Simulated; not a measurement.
`C[CH2][Zn][NH2]` + `[SH][AlH][SH]` → `C[CH2][ZnH]` + `[NH2][Al]([SH])[SH]`  (redistribution)

Program: an electronic-structure code. Geometries: PBE0-D4/def2-TZVP. ΔE: electronic, gas phase. CCSD(T)/CBS adds triple-zeta CCSD(T) − MP2 to the extrapolated MP2 energy (def2 sets, frozen cores). This one scheme is used for every species. Functionals use def2-TZVPP. Scalar relativity is left out up to krypton. One conformer a species, not always the lowest.

CCSD(T)/CBS gives -15.0 kcal/mol.

(1) Another level gave -15.2 kcal/mol. Which?
A. HF/def2-TZVPP
B. revPBE/def2-TZVPP
C. MP2/def2-TZVPP
D. r2SCAN-D4/def2-TZVPP

Largest T1 diagnostic among the species: 0.014.

## Answers

(1) C. MP2/def2-TZVPP -15.2, r2SCAN-D4 -16.3, revPBE -13.9, HF/def2-TZVPP -18.1 kcal/mol.

Leaving LDA and LC-ωPBE aside and taking each functional with its dispersion term where it has one, the values, not all of them listed here, spread over 3.0 kcal/mol, from BHLYP-D4 to PBE-D4. The D4 term adds −1.1 kcal/mol with B3LYP and −0.6 kcal/mol with PBE0; it sums over pairs of atoms, weighted by their polarisabilities, and B3LYP, whose exchange is more repulsive, gets the larger term. From PBE to PBE0 (25 % exact exchange), in def2-TZVPP and without D4, ΔE moves by −1.3 kcal/mol.

B3LYP here is the variant with VWN-RPA as its local correlation; programs differ in this.

Wall times of runs on species here (6 to 11 atoms): LC-wPBE/def2-TZVPP single point (4 runs), 1.8 to 4.3 s each; PBE0-D4/def2-TZVP vibrational analysis (4 runs), 71 s to 2.8 min each. They ran on 2 to 4 threads of Arm Neoverse V1 or Arm Neoverse V2 (where recorded). Some hosts were shared with other jobs. The program was a development build.
